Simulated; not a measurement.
Species: Re3+. Configuration: [Kr] 4d10 4f14 5s1 5p6 5d5 (not the ground configuration).

Method: Dirac Kohn-Sham, revPBE, spin-unpolarised, spherical densities, finite nucleus; open shells fill j = l - 1/2 first; Fermi nuclear charge, rms radius 5.3698 fm; computed with a radial shooting solver on a logarithmic mesh with Libxc functionals.

Energy parts (eV):
total: -454714.26
kinetic: 513929.88
electron-nucleus: -1134937.73
Hartree: 175332.38
exchange-correlation: -9038.80

Orbitals (lengths in bohr, moments of r in powers of bohr; r(90%) holds 90 % of the orbital's charge):
[
 {"orbital": "1s1/2", "occ.": "2", "eigenvalue (eV)": "-71569.02", "<r>": "0.01804", "r(90%)": "0.0329", "<r^4>": "5.461e-07"},
 {"orbital": "2s1/2", "occ.": "2", "eigenvalue (eV)": "-12428.81", "<r>": "0.07559", "r(90%)": "0.118", "<r^4>": "0.00008126"},
 {"orbital": "2p1/2", "occ.": "2", "eigenvalue (eV)": "-11896.04", "<r>": "0.06246", "r(90%)": "0.104", "<r^4>": "0.00004881"},
 {"orbital": "2p3/2", "occ.": "4", "eigenvalue (eV)": "-10456.44", "<r>": "0.07054", "r(90%)": "0.115", "<r^4>": "0.00007195"},
 {"orbital": "3s1/2", "occ.": "2", "eigenvalue (eV)": "-2903.363", "<r>": "0.1969", "r(90%)": "0.290", "<r^4>": "0.002992"},
 {"orbital": "3p1/2", "occ.": "2", "eigenvalue (eV)": "-2665.060", "<r>": "0.1870", "r(90%)": "0.281", "<r^4>": "0.002634"},
 {"orbital": "3p3/2", "occ.": "4", "eigenvalue (eV)": "-2352.417", "<r>": "0.2019", "r(90%)": "0.302", "<r^4>": "0.003510"},
 {"orbital": "3d3/2", "occ.": "4", "eigenvalue (eV)": "-1951.553", "<r>": "0.1765", "r(90%)": "0.275", "<r^4>": "0.002372"},
 {"orbital": "3d5/2", "occ.": "6", "eigenvalue (eV)": "-1883.683", "<r>": "0.1811", "r(90%)": "0.281", "<r^4>": "0.002588"},
 {"orbital": "4s1/2", "occ.": "2", "eigenvalue (eV)": "-632.7877", "<r>": "0.4405", "r(90%)": "0.633", "<r^4>": "0.06974"},
 {"orbital": "4p1/2", "occ.": "2", "eigenvalue (eV)": "-533.2569", "<r>": "0.4450", "r(90%)": "0.647", "<r^4>": "0.07584"},
 {"orbital": "4p3/2", "occ.": "4", "eigenvalue (eV)": "-460.3493", "<r>": "0.4783", "r(90%)": "0.695", "<r^4>": "0.1009"},
 {"orbital": "4d3/2", "occ.": "4", "eigenvalue (eV)": "-296.7737", "<r>": "0.4932", "r(90%)": "0.739", "<r^4>": "0.1277"},
 {"orbital": "4d5/2", "occ.": "6", "eigenvalue (eV)": "-283.2935", "<r>": "0.5045", "r(90%)": "0.755", "<r^4>": "0.1396"},
 {"orbital": "5s1/2", "occ.": "1", "eigenvalue (eV)": "-117.3695", "<r>": "1.029", "r(90%)": "1.47", "<r^4>": "2.052"},
 {"orbital": "5p1/2", "occ.": "2", "eigenvalue (eV)": "-86.8985", "<r>": "1.121", "r(90%)": "1.63", "<r^4>": "3.028"},
 {"orbital": "4f5/2", "occ.": "6", "eigenvalue (eV)": "-77.2860", "<r>": "0.5723", "r(90%)": "0.939", "<r^4>": "0.3659"},
 {"orbital": "5p3/2", "occ.": "4", "eigenvalue (eV)": "-75.5076", "<r>": "1.215", "r(90%)": "1.76", "<r^4>": "4.183"},
 {"orbital": "4f7/2", "occ.": "8", "eigenvalue (eV)": "-74.7581", "<r>": "0.5808", "r(90%)": "0.953", "<r^4>": "0.3902"},
 {"orbital": "5d3/2", "occ.": "4", "eigenvalue (eV)": "-34.9939", "<r>": "1.615", "r(90%)": "2.44", "<r^4>": "15.22"},
 {"orbital": "5d5/2", "occ.": "1", "eigenvalue (eV)": "-33.8112", "<r>": "1.659", "r(90%)": "2.51", "<r^4>": "16.91"},
 {"orbital": "6s1/2", "occ.": "0", "eigenvalue (eV)": "-29.6902", "<r>": "2.511", "r(90%)": "3.59", "<r^4>": "71.32"},
 {"orbital": "6p1/2", "occ.": "0", "eigenvalue (eV)": "-22.8229", "<r>": "2.914", "r(90%)": "4.18", "<r^4>": "130.0"},
 {"orbital": "6p3/2", "occ.": "0", "eigenvalue (eV)": "-21.2210", "<r>": "3.113", "r(90%)": "4.44", "<r^4>": "166.8"}
]

The highest occupied level is 5d5/2 at -33.811 eV. The density falls to 0.001 e/bohr^3 at r = 3.42 bohr. The electron density at the nucleus is 1.547e+06 e/bohr^3. Summed over all electrons, <r^2> = 37.32 bohr^2, which gives a Langevin (diamagnetic) susceptibility term of -29.6 x 10^-6 cm^3/mol.

Timing: the calculation behind this took 0.18 s (wall time) on one thread (processor not recorded).
